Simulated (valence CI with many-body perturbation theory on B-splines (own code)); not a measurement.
**E1 line list for Ra5+**

Computed by relativistic CI+MBPT: five valence electrons over a frozen Dirac-Fock core [Xe] 4f14 5d10, radial functions for each j: 11 s, 11 p, 10 d, 8 f, 5 g, 2 h, with the one-electron correlation potential Σ1, the two-electron term Σ2, the three-electron term Σ3, Breit, model QED; selected CI, second order for the rest, scaled by the run's own slope (own B-spline code, finite nucleus).

Against measured spectra of neutral and singly charged lanthanides and actinides this method errs by a few hundred cm⁻¹ within a configuration and by up to about 5,000 between configurations. No measured levels were compared; by estimate levels hold to about 250 cm⁻¹ or 0.2 % of their energy and the worst to 1 %, as in measured heavy ions of charge 2 to 7; those with d or f electrons hold less well. Among the levels kept, up to 2000 cm⁻¹ of a level comes from second order outside the variational space, and about a tenth of that is noise between levels of different J, which matters for small intervals. The list stops below the first excitations out of the core.

Lines 351 to 400 of 596 in falling wavelength, among levels below 44.402 eV, chosen from the strongest by gf and those to the six lowest levels. Wavelengths and rates use the calculated energies, so an error of 400 cm⁻¹ moves a line at 74.50 nm by 0.3 % and its rate by three times that or more. Electric multipoles are in the length gauge, E1 and E2 with the static RPA response of the core. Weak lines are less certain than strong ones. Lines between different terms over intervals too small for the method are left out, as are lines whose strength nearly cancels. Where a level lies close to another of its J and parity, the split of strength between their lines is uncertain. The highest levels of a list are the least certain.

Levels are named by their leading jj configuration (3d3/2^4 stands for four electrons in 3d with j = 3/2), which in mixed levels can hold well under half, so a name can repeat and another be missing. Letters in brackets count levels of one name in rising energy.

| λ vac (nm) | Upper | Lower | A (s⁻¹) | log gf | Branch % |
| --- | --- | --- | --- | --- | --- |
| 74.50 | (5f5/2 6s 6p1/2^2 6p3/2) J=7/2 [b] | (5f7/2 6s^2 6p1/2 6p3/2) J=9/2 [a] | 1.00e+08 | -1.17 | 4.9 |
| 73.66 | (6s^2 6p1/2 6p3/2 7p3/2) J=7/2 | (6s^2 6p1/2^2 6d5/2) J=5/2 | 5.74e+08 | -0.43 | 14.2 |
| 73.62 | (5f7/2 6s 6p1/2^2 6p3/2) J=7/2 [b] | (5f7/2 6s^2 6p1/2 6p3/2) J=5/2 [a] | 6.34e+07 | -1.39 | 2.4 |
| 73.37 | (5f5/2^2 6s^2 6p1/2) J=5/2 | (6s^2 6p1/2 6p3/2 6d3/2) J=7/2 | 1.57e+08 | -1.12 | 13.7 |
| 73.13 | (5f5/2 6s^2 6p1/2 6d3/2) J=9/2 | (5f7/2 6s^2 6p1/2 6p3/2) J=9/2 [c] | 1.48e+08 | -0.92 | 28.6 |
| 72.97 | (6s^2 6p1/2 6p3/2 7s) J=1/2 | (6s^2 6p3/2^3) J=3/2 | 2.37e+08 | -1.42 | 1.3 |
| 72.96 | (6s^2 6p1/2 6p3/2 7p1/2) J=5/2 | (6s^2 6p1/2^2 6d3/2) J=3/2 | 1.23e+08 | -1.23 | 5.1 |
| 72.91 | (5f7/2 6s 6p1/2^2 6p3/2) J=7/2 [b] | (5f7/2 6s^2 6p1/2 6p3/2) J=9/2 [b] | 7.84e+07 | -1.30 | 2.9 |
| 72.77 | (5f5/2 6s 6p1/2^2 6p3/2) J=5/2 [b] | (5f5/2 6s^2 6p1/2 6p3/2) J=3/2 [a] | 1.08e+08 | -1.29 | 4.1 |
| 72.66 | (5f7/2 6s 6p1/2^2 6p3/2) J=5/2 [b] | (5f7/2 6s^2 6p1/2 6p3/2) J=7/2 [b] | 2.09e+08 | -1.00 | 5.2 |
| 72.55 | (5f5/2 6s 6p1/2^2 6p3/2) J=7/2 [b] | (5f5/2 6s^2 6p1/2 6p3/2) J=5/2 [a] | 8.00e+07 | -1.30 | 3.9 |
| 72.39 | (6s 6p1/2^2 6p3/2 6d3/2) J=3/2 [b] | (6s^2 6p1/2 6p3/2 6d3/2) J=5/2 [a] | 1.74e+08 | -1.26 | 7.1 |
| 72.37 | (5f7/2 6s 6p1/2^2 6p3/2) J=9/2 [b] | (5f7/2 6s^2 6p1/2 6p3/2) J=9/2 [b] | 1.99e+08 | -0.81 | 8.3 |
| 72.10 | (5f7/2 6s 6p1/2^2 6p3/2) J=7/2 [b] | (5f7/2 6s^2 6p1/2 6p3/2) J=7/2 [a] | 7.27e+07 | -1.34 | 2.7 |
| 72.05 | (5f5/2 5f7/2 6s^2 6p1/2) J=5/2 [a] | (6s^2 6p1/2 6p3/2 6d5/2) J=7/2 [a] | 1.40e+08 | -1.18 | 3.1 |
| 71.61 | (5f7/2 6s 6p1/2^2 6p3/2) J=7/2 [b] | (5f7/2 6s^2 6p1/2 6p3/2) J=9/2 [a] | 1.26e+08 | -1.11 | 4.7 |
| 71.57 | (5f7/2 6s 6p1/2^2 6p3/2) J=9/2 [b] | (5f7/2 6s^2 6p1/2 6p3/2) J=7/2 [a] | 1.28e+08 | -1.01 | 5.3 |
| 71.53 | (6s^2 6p1/2 6p3/2 7s) J=5/2 | (6s^2 6p3/2^3) J=3/2 | 3.57e+07 | -1.78 | 0.3 |
| 71.09 | (5f7/2 6s 6p1/2^2 6p3/2) J=9/2 [b] | (5f7/2 6s^2 6p1/2 6p3/2) J=9/2 [a] | 1.12e+08 | -1.07 | 4.7 |
| 71.03 | (5f5/2 5f7/2 6s^2 6p1/2) J=5/2 [a] | (6s^2 6p1/2 6p3/2 6d3/2) J=7/2 | 2.38e+08 | -0.97 | 5.2 |
| 70.77 | (6s^2 6p1/2^2 6f5/2) J=5/2 | (6s^2 6p1/2^2 6d5/2) J=5/2 | 2.16e+08 | -1.01 | 4.3 |
| 70.61 | (6s 6p1/2^2 6p3/2^2) J=3/2 | (6s^2 6p1/2 6p3/2^2) J=3/2 | 2.42e+08 | -1.14 | 5.2 |
| 70.56 | (6s 6p1/2 6p3/2^3) J=3/2 [b] | (6s^2 6p3/2^3) J=3/2 | 2.84e+08 | -1.07 | 1.4 |
| 70.49 | (6s^2 6p1/2^2 6f7/2) J=7/2 | (6s^2 6p1/2^2 6d5/2) J=5/2 | 3.42e+09 | 0.31 | 52.2 |
| 70.28 | (5f5/2 5f7/2 6s^2 6p1/2) J=5/2 [b] | (6s^2 6p1/2 6p3/2 6d3/2) J=7/2 | 9.31e+07 | -1.38 | 2.4 |
| 70.02 | (5f5/2 6s 6p1/2^2 6p3/2) J=5/2 [b] | (5f5/2 6s^2 6p1/2 6p3/2) J=7/2 [a] | 1.60e+08 | -1.15 | 6.1 |
| 69.59 | (6s^2 6p1/2 6p3/2 6d3/2) J=3/2 [a] | (6s^2 6p1/2 6p3/2^2) J=1/2 | 4.79e+07 | -1.86 | 2.4 |
| 69.24 | (6s^2 6p1/2 6p3/2 6d3/2) J=1/2 [a] | (6s^2 6p1/2 6p3/2^2) J=1/2 | 2.56e+07 | -2.43 | 2.4 |
| 69.05 | (6s^2 6p1/2 6p3/2 7s) J=3/2 [b] | (6s^2 6p3/2^3) J=3/2 | 6.62e+07 | -1.72 | 0.3 |
| 68.91 | (6s 6p1/2^2 6p3/2 6d3/2) J=1/2 [b] | (6s^2 6p1/2 6p3/2 6d3/2) J=3/2 [a] | 6.84e+08 | -1.01 | 13.2 |
| 68.67 | (5f5/2 6s 6p1/2^2 6p3/2) J=3/2 [b] | (5f5/2 6s^2 6p1/2 6p3/2) J=5/2 [a] | 1.72e+08 | -1.31 | 5.0 |
| 68.40 | (6s^2 6p1/2 6p3/2 6d5/2) J=3/2 [a] | (6s^2 6p1/2 6p3/2^2) J=1/2 | 2.04e+07 | -2.24 | 4.0 |
| 68.33 | (6s^2 6p1/2 6p3/2 6d5/2) J=1/2 | (6s^2 6p3/2^3) J=3/2 | 4.35e+08 | -1.22 | 1.4 |
| 67.86 | (5f5/2 5f7/2 6s^2 6p1/2) J=5/2 [b] | (6s^2 6p1/2 6p3/2 6d3/2) J=3/2 [a] | 9.85e+07 | -1.39 | 2.6 |
| 67.68 | (5f5/2 5f7/2 6s^2 6p1/2) J=5/2 [b] | (6s^2 6p1/2 6p3/2 6d3/2) J=5/2 [a] | 1.03e+08 | -1.37 | 2.7 |
| 67.65 | (6s^2 6p1/2^2 8p1/2) J=1/2 | (6s^2 6p1/2^2 7s) J=1/2 | 3.89e+08 | -1.27 | 41.0 |
| 66.86 | (5f5/2 6s^2 6p1/2 6d3/2) J=9/2 | (5f7/2 6s^2 6p1/2 6p3/2) J=9/2 [b] | 2.21e+08 | -0.83 | 42.7 |
| 66.79 | (6s 6p1/2^2 6p3/2 6d3/2) J=5/2 | (6s^2 6p1/2^2 6d5/2) J=5/2 | 2.03e+08 | -1.09 | 23.0 |
| 66.30 | (6s 6p1/2^2 6p3/2 6d3/2) J=3/2 [a] | (6s^2 6p1/2^2 6d5/2) J=5/2 | 2.37e+08 | -1.21 | 17.9 |
| 66.08 | (6s^2 6p1/2 6p3/2 7p3/2) J=7/2 | (6s 6p1/2^2 6p3/2^2) J=5/2 | 4.65e+08 | -0.61 | 11.5 |
| 65.73 | (6s^2 6p1/2^2 7s) J=1/2 | (6s^2 6p1/2 6p3/2^2) J=3/2 | 3.86e+07 | -2.30 | 0.3 |
| 65.32 | (6s^2 6p1/2 6p3/2 7p3/2) J=3/2 [b] | (6s 6p1/2^2 6p3/2^2) J=5/2 | 1.69e+08 | -1.36 | 4.8 |
| 64.89 | (6s^2 6p1/2 6p3/2 7p3/2) J=5/2 [b] | (6s 6p1/2^2 6p3/2^2) J=5/2 | 2.79e+08 | -0.98 | 4.9 |
| 64.51 | (6s^2 6p1/2 6p3/2 6d3/2) J=5/2 [a] | (6s^2 6p1/2 6p3/2^2) J=5/2 | 1.16e+08 | -1.36 | 22.8 |
| 64.34 | (6s^2 6p1/2 6p3/2 6d3/2) J=3/2 [a] | (6s^2 6p1/2 6p3/2^2) J=5/2 | 4.45e+08 | -0.96 | 22.3 |
| 63.77 | (6s^2 6p3/2^2 6d5/2) J=5/2 [b] | (5f5/2 6s^2 6p1/2^2) J=5/2 | 3.39e+06 | -2.91 | 0.0 |
| 63.68 | (5f5/2 6s^2 6p1/2 6d3/2) J=9/2 | (5f5/2 6s^2 6p1/2 6p3/2) J=7/2 [a] | 6.64e+07 | -1.39 | 12.8 |
| 63.65 | (6s^2 6p1/2 6p3/2 7p3/2) J=5/2 [b] | (6s^2 6p1/2^2 6d3/2) J=3/2 | 3.42e+09 | 0.10 | 60.5 |
| 63.52 | (6s^2 6p1/2^2 6f7/2) J=7/2 | (6s 6p1/2^2 6p3/2^2) J=5/2 | 2.18e+09 | 0.02 | 33.3 |
| 63.36 | (5f7/2 6s 6p1/2 6p3/2^2) J=11/2 | (5f7/2 6s^2 6p1/2 6p3/2) J=9/2 [a] | 1.26e+08 | -1.04 | 70.2 |

Cost: the calculation behind this needed 15 min of wall time on one thread of Intel Xeon at 2.3 GHz. The host was shared with other jobs.
